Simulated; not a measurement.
Program: an electronic-structure code.

input.yaml

```yaml
crystal:
  periodic: [false, false, false]
  atoms:
    - { symbol: Sn, position_ang: [0.009803, -0.030828, 0.036144] }
    - { symbol: H, position_ang: [0.027952, 0.083139, 1.766288] }
    - { symbol: Cl, position_ang: [2.196421, 0.115882, -0.801868] }
    - { symbol: Cl, position_ang: [-1.043838, 1.85626, -0.829024] }
    - { symbol: Cl, position_ang: [-1.183059, -1.871273, -0.795084] }
basis:
  gaussian: { orbitals: def2-SVP }
hamiltonian:
  xc: hf
md:
  timestep: 0.5
  n_steps: 25
  ensemble: nvt_nose_hoover
  temperature: 500.0
  initial_velocities: maxwell_boltzmann
  seed: 844967
  dt: 0.5
```

Command:

```bash
$ dft run input.yaml --threads 1 --pin off --max-ram 2048MiB --backend cpu --events-out ev --progress --plain --runs-dir out
```

Q: Does this input run?

A: The program refused the input.

```
Error: YAML parse error: error: line 20 column 3: unknown field `dt`, expected one of timestep, n_steps, ensemble, temperature, temperature_schedule, friction, pressure, stress_2d, fix_cell, beads, quantum_up_to, nose_hoover, initial_velocities, initial_site_velocities, seed, constraints, density_extrapolation, masses
  --> <input>:20:3
   |
18 |   initial_velocities: maxwell_boltzmann
19 |   seed: 844967
20 |   dt: 0.5
   |   ^ unknown field `dt`, expected one of timestep, n_steps, ensemble, temperature, temperature_schedule, friction, pressure, stress_2d, fix_cell, beads, quantum_up_to, nose_hoover, initial_velocities, initial_site_velocities, seed, constraints, density_extrapolation, masses
```

The run behind this (5 atoms in its input) lasted 0.02 s of wall time on one thread of Arm Neoverse V1. The host was shared, so the time is rough. The program was a development build.
